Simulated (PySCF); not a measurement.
## Radial density of Pa⁶⁷⁺ (protactinium, charge +67)

M06-L, [Ar] 3d6, high-spin 5D determinant. Computed with PySCF 2.14 in an even-tempered Gaussian basis (17 s from 21 bohr⁻², ratio 2.5; 13 p from 27 bohr⁻², ratio 2.5; 7 d from 27 bohr⁻², ratio 2.5; 4 f from 100 bohr⁻², ratio 2.7; 3 g from 150 bohr⁻², ratio 2.7), with scalar relativity by spin-free X2C-1e.

```csv
r (bohr),4πr²ρ (e/bohr),4πr²(ρα − ρβ)
0.0117,126.0,0.0174
0.0197,113.9,0.2310
0.0332,158.0,2.0899
0.0559,144.7,11.7754
0.0940,105.3,30.7173
0.158,95.41,22.3585
0.266,8.660,1.8852
0.447,0.03406,0.0088
```

Densities and radii are taken from the X2C orbitals without a picture-change correction, which distorts them close to the nucleus.

Spin-orbit coupling is strong in this species (close to jj coupling), so the high-spin LS determinant is a model state, not a physical level.
